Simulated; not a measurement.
Values are calculated unless marked as measured or tabulated.
Neutral tennessine, configuration [Rn] 5f14 6d10 7s2 7p5 (a chosen configuration; the ground configuration is not known).

Level of theory: Dirac Kohn-Sham, BLYP, spin-unpolarised, spherical densities, finite nucleus; open shells fill j = l - 1/2 first; Fermi nuclear charge, rms radius 6.13 fm (estimated from 0.836 A^(1/3) + 0.57 fm) (a radial shooting solver on a logarithmic mesh with Libxc functionals).

Energy parts (hartree):
| part | energy |
|---|---|
| total | -53528.7388 |
| kinetic | 80803.3863 |
| electron-nucleus | -152278.0558 |
| Hartree | 18719.0461 |
| exchange-correlation | -773.1155 |

Orbitals (lengths in bohr, moments of r in powers of bohr; <r^-3> diverges for s and p1/2):
orbital  occ.  eigenvalue (hartree)  <r^-3>  small-component weight
1s1/2       2             -7945.729       -                2.31e-01
2s1/2       2             -1651.639       -                5.77e-02
2p1/2       2             -1618.341       -                5.89e-02
2p3/2       4             -1102.777   88100                4.27e-02
3s1/2       2             -447.5047       -                2.03e-02
3p1/2       2             -429.3866       -                2.06e-02
3p3/2       4             -303.7432   24490                1.57e-02
3d3/2       4             -273.5724    4452                1.56e-02
3d5/2       6             -253.4389    2837                1.47e-02
4s1/2       2             -131.0206       -                8.03e-03
4p1/2       2             -121.7173       -                8.00e-03
4p3/2       4             -85.38323    7336                6.13e-03
4d3/2       4             -70.55079    1316                5.90e-03
4d5/2       6             -64.99977   805.3                5.53e-03
4f5/2       6             -45.60694   222.3                5.17e-03
4f7/2       8             -43.94998   199.3                5.02e-03
5s1/2       2             -35.78894       -                3.13e-03
5p1/2       2             -31.46388       -                3.03e-03
5p3/2       4             -20.71084    2168                2.26e-03
5d3/2       4             -14.31981   357.1                2.02e-03
5d5/2       6             -12.85233   213.8                1.87e-03
5f5/2       6              -5.20105   46.53                1.45e-03
5f7/2       8              -4.86485   41.05                1.39e-03
6s1/2       2              -7.43029       -                1.01e-03
6p1/2       2              -5.75239       -                9.13e-04
6p3/2       4              -3.23944   478.0                6.07e-04
6d3/2       4              -1.22333   57.66                4.11e-04
6d5/2       6              -0.99425   32.66                3.62e-04
7s1/2       2              -0.85701       -                2.02e-04
7p1/2       2              -0.44016       -                1.43e-04
7p3/2       3              -0.16348   41.54                6.38e-05

The highest occupied level is 7p3/2 at -4.449 eV. The electron density at the nucleus is 5.553e+07 e/bohr^3. Summed over all electrons, <r^2> = 98.39 bohr^2, which gives a Langevin (diamagnetic) susceptibility term of -77.9 x 10^-6 cm^3/mol. The density falls to 0.001 e/bohr^3 at r = 4.90 bohr.

The run behind this took 4.8 s of wall time on one thread (processor not recorded).
